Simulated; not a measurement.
Ne+, configuration [He] 2s2 2p5. All-electron calculation, scalar-relativistic Kohn-Sham, PW91, spin-polarised, spherical densities, point nucleus; open shells are filled with parallel spins first. Program: a radial shooting solver on a logarithmic mesh with Libxc functionals.

Unscreened Slater integrals over Kohn-Sham orbitals (hartree). They are taken over the spin-up orbitals.

integral     value
F0(2p,2p)   1.0607
F2(2p,2p)  0.47591
F0(2p,2s)   1.0547
G1(2p,2s)  0.63628
F0(2p,1s)   1.5289
G1(2p,1s)  0.17671
F0(2s,2s)   1.0575
F0(2s,1s)   1.5044
G0(2s,1s)  0.11262
F0(1s,1s)   5.9632

Derived for the open shells (J is the average intra-shell exchange parameter used in DFT+U). 2p: J = F2/5 = 0.09518 hartree.

The calculation behind this needed 0.08 s of wall time on one thread (processor not recorded).
